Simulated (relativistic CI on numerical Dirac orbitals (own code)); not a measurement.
## Electric-dipole transitions in At⁴⁸⁺

These numbers are calculated, not measured: Dirac-Coulomb-Breit CI, orbitals from a KLI potential per configuration, QED by a radiative potential, unscaled Slater integrals (own radial code, finite nucleus).

CI space (outside the closed core [Ar] 3d10): 4s²4p⁶4d, 4s²4p⁶4f, 4s²4p⁵4d², 4s²4p⁵4d4f, 4s4p⁶4d², 4s4p⁶4d4f, 4s²4p⁶5s, 4s²4p⁶5p, 4p⁶4d³, 4p⁵4d⁴, 4p⁵4d³4f, 4s4p⁶4f², 4s4p⁵4f³, 4p⁶4f³. Double excitations out of closed p, d and f shells are left out; levels of such configurations are missing from the list, as are those of other unlisted configurations, and high levels can miss mixing partners.

```csv
λ vac (nm),Lower,Upper,A (s⁻¹),gf,Branching (%)
2.9287,4s²4p⁶4d ²D3/2 [1],4s²4p⁵4d² ²D°3/2 [36],7.73e+12,3.98e+00,99.6
2.9584,4s²4p⁶4d ²D5/2 [2],4s²4p⁵4d² ²P°3/2 [44],5.10e+12,2.67e+00,99.9
2.9753,4s²4p⁶4d ²D5/2 [2],4s²4p⁵4d² ²F°7/2 [43],4.88e+12,5.18e+00,100.0
2.9841,4s²4p⁶4d ²D5/2 [2],4s²4p⁵4d² ²D°5/2 [42],5.67e+12,4.54e+00,100.0
3.1491,4s²4p⁶4d ²D3/2 [1],4s²4p⁵4d² ⁴G°5/2 [34],1.68e+12,1.50e+00,99.9
3.5329,4s²4p⁵4d² ⁴D°3/2 [3],4s4p⁶4d² ⁴F3/2 [113],1.78e+12,1.33e+00,37.6
3.5650,4s²4p⁵4d² ²H°11/2 [13],4s4p⁶4d² ²G9/2 [130],1.81e+12,3.45e+00,46.7
3.5772,4s²4p⁵4d² ⁴G°9/2 [9],4s4p⁶4d² ⁴F7/2 [127],1.82e+12,2.79e+00,44.0
4.1943,4s²4p⁶4d ²D3/2 [1],4s²4p⁶4f ²F°5/2 [29],2.50e+12,3.96e+00,99.4
4.2985,4s²4p⁵4d² ⁴F°5/2 [5],4s²4p⁵4d4f ²G7/2 [64],8.00e+11,1.77e+00,68.4
4.3168,4s²4p⁵4d² ²G°7/2 [6],4s²4p⁵4d4f ²H9/2 [65],7.31e+11,2.04e+00,77.3
4.3656,4s²4p⁵4d² ⁴D°3/2 [3],4s²4p⁵4d4f ⁴F5/2 [57],8.33e+11,1.43e+00,89.8
4.3955,4s²4p⁵4d² ²H°11/2 [13],4s²4p⁵4d4f ⁴H13/2 [93],1.09e+12,4.44e+00,91.2
4.4065,4s²4p⁵4d² ⁴G°9/2 [9],4s²4p⁵4d4f ²H11/2 [86],6.56e+11,2.29e+00,83.7
4.5787,4s²4p⁶4d ²D5/2 [2],4s²4p⁵4d² ²D°5/2 [33],1.87e+12,3.53e+00,100.0
4.6164,4s²4p⁶4d ²D5/2 [2],4s²4p⁵4d² ²P°3/2 [32],1.42e+12,1.81e+00,99.9
4.6431,4s²4p⁶4d ²D5/2 [2],4s²4p⁶4f ²F°7/2 [31],1.30e+12,3.36e+00,100.0
4.6981,4s²4p⁵4d² ⁴G°11/2 [23],4s²4p⁵4d4f ²I13/2 [109],1.09e+12,5.04e+00,80.2
4.7063,4s²4p⁶4d ²D3/2 [1],4s²4p⁵4d² ²D°3/2 [21],1.23e+12,1.64e+00,99.8
4.9472,4s²4p⁶4f ²F°7/2 [31],4s²4p⁵4d4f ²G9/2 [124],1.62e+12,5.93e+00,92.3
```

Terms are leading LS components. Brackets give the number of a level in order of energy, since labels repeat. The list gives strong lines, with weight on those to low levels, without lines whose two gauges differ by over a factor of 2.5, among the lowest 200 of 2140 levels, so that lines to higher ones, which can be the strongest, are missing. Levels whose partners in the same complex of configurations lie outside the list can be far off, and so can their lines. Rates are taken at the computed energies, electric ones in the length gauge.

At this charge energies of transitions that change n are usually good to better than 1 %, and those within a shell (Δn = 0) to a few per cent.

LS names give the leading component of a level, which can be under half, so a name can repeat, a term be missing and a line seem to break the LS rules.

The run behind this took 2.6 s of wall time on one thread of Arm Neoverse N1. The host was shared with other jobs.
